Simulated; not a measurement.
One composition, many first guesses: Cl2H2O2Si2. Multiplicity 1 throughout.

Method: B3LYP (VWN5)/def2-TZVP, restricted as run.

```tsv
	start	first stationary point	final structure	point group	ΔE (kcal/mol)
A	O=[Si](Cl)O[SiH2]Cl	very flat minimum	same bonds	C1	38.3
B	Cl[Si@H]1O[Si@H](Cl)O1	minimum	same bonds	C2h	0.0
C	Cl[Si]1(Cl)O[SiH2]O1	minimum	same bonds	C2v	3.7
D	O=[Si](O)[SiH](Cl)Cl	minimum	same bonds	C1	65.8
E	O[Si@]1(Cl)O[Si@@H]1Cl	minimum	same bonds	C1	48.4
```

ΔE is the electronic energy of the final structure above the lowest one found. Bonds are judged by distance (1.2 times the sum of covalent radii, 1.32 for bridging hydrogen, 1.5 where pieces are held stiffly; atoms across a flat four-ring of two O, N, S or halogen bridges, and doubly bridged s-block atoms, are not joined). An optimiser finds the nearest stationary point, so a lower structure may exist. Each isomer stands in the conformation that its start led to.
